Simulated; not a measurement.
Question: Excited configurations of the thorium ion Th13+: one electron is placed in a higher orbital outside [Xe] 4f14 5d8. The ground configuration is [Xe] 4f14 5d9. Calculated with a radial shooting solver on a logarithmic mesh with Libxc functionals: scalar-relativistic Kohn-Sham, BLYP, spin-polarised, spherical densities, point nucleus; open shells are filled with parallel spins first (spin-orbit coupling, left out, can overturn this in heavy ions). Excitation = E - E(ground); binding = E(ion) - E, where the ion is the core of charge +14; n* = 14/sqrt(2 binding) in atomic units. These energies are relativistic, and a one-electron ion of charge +14 with no core already has n* below n in this formula (scalar-relativistic equation, point nucleus: 5f 4.999, 6s 5.995, 6p 5.997, 6d 5.999, 6f 5.999, 7s 6.995, 7p 6.997, 7d 6.998, 7f 6.999). The quantum defect is therefore taken as that value minus n*, so that it holds no relativistic shift of the bare ion.

outer orbital  excitation (eV)  binding (eV)     n*  quantum defect  eigenvalue (eV)  <r> (bohr)
5f                      97.939        191.24  3.734           1.265          -181.16       1.105
6s                      63.954        225.23  3.441           2.554          -217.06       1.326
6p                      96.713        192.47  3.722           2.275          -185.22       1.481
6f                      173.32        115.86  4.798           1.202          -111.03       2.089
7s                      155.68        133.50  4.469           2.526          -129.30       2.194
7p                      170.77        118.41  4.746           2.251          -114.65       2.407
7d                      189.46        99.721  5.171           1.827          -96.348       2.726
7f                      209.57        79.608  5.788           1.211          -76.662       3.232

Estimate the row for 6d.

Answer: excitation (eV) 134.74; binding (eV) 154.44; n* 4.155; quantum defect 1.843; eigenvalue (eV) -148.28; <r> (bohr) 1.711. The Delta-SCF ionisation energy is 289.18 eV (NIST Atomic Spectra Database: 285 eV, theoretical). Self-interaction in the functional shifts the binding energies and quantum defects, so they are the method's values and not measured ones. Open shells are spherical and high-spin; term and fine-structure splittings are not resolved. Spin-orbit splitting is averaged out at the scalar-relativistic level.

Run times: 11 timed runs behind this needed 0.4 to 0.44 s of wall time each (median 0.41 s), on one thread (processor not recorded).
